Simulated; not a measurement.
Values are calculated unless marked as measured or tabulated.
Problem. Excited configurations of Bh III: one electron is placed in a higher orbital outside [Rn] 5f14 6d4. The ground configuration is [Rn] 5f14 6d4 7s1. Code: a radial shooting solver on a logarithmic mesh with Libxc functionals. Model: scalar-relativistic Kohn-Sham, LDA (Slater exchange, Perdew-Wang correlation), spin-polarised, spherical densities, finite nucleus; open shells are filled with parallel spins first (spin-orbit coupling, left out, can overturn this in heavy ions); Fermi nuclear charge, rms radius 5.97 fm (estimated from 0.836 A^(1/3) + 0.57 fm). Excitation = E - E(ground); binding = E(ion) - E, where the ion is the core of charge +3; n* = 3/sqrt(2 binding) in atomic units, and the quantum defect is n - n*.

outer orbital  excitation (eV)  binding (eV)     n*  quantum defect  eigenvalue (eV)  <r> (bohr)
6f                      19.431         8.780  3.734           2.266           -6.803       4.876
7d                      17.530        10.682  3.386           3.614           -8.879       5.047
7f                      22.456         5.755  4.613           2.387           -4.776       8.961

Estimate the row for 7p.

Solution. excitation (eV) 9.763; binding (eV) 18.449; n* 2.576; quantum defect 4.424; eigenvalue (eV) -15.433; <r> (bohr) 3.346. The Delta-SCF ionisation energy is 28.211 eV (NIST Atomic Spectra Database: 26.7 eV, semi-empirical). Self-interaction in the functional shifts the binding energies and quantum defects, so they are the method's values and not measured ones. Open shells are spherical and high-spin; term and fine-structure splittings are not resolved. Spin-orbit splitting is averaged out at the scalar-relativistic level.

Time and hardware: 6 timed runs behind this took 0.33 to 0.37 s of wall time each (median 0.36 s), on one thread (processor not recorded).
